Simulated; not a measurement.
Harmonic frequencies (cm⁻¹) at PBE0-D4/def2-TZVP from the program: 17, 21, 39, 74, 148, 219, 220, 427, 586, 670, 706, 722, 735, 737, 955, 958, 987, 1132, 1225, 1441, 1442, 2218, 2219, 2222, 3049, 3126, 3146.

Each molecule was computed in one conformer, which needn't be the lowest.

Which molecule is it?
A. `C#[C][Al]([C]#C)[C]#C`
B. `[CH3][Al]([Cl])[O][SiH3]`
C. `C#[C][AlH][CH3]`
D. `C[NH][AlH][F]`

B.

Wall times of runs on species here: PBE0-D4/def2-TZVP vibrational analysis (4 runs), 1.9 to 3.7 min each. They ran on 2 to 4 threads of AMD EPYC 7R13 (where recorded). Some shared hosts; development build.
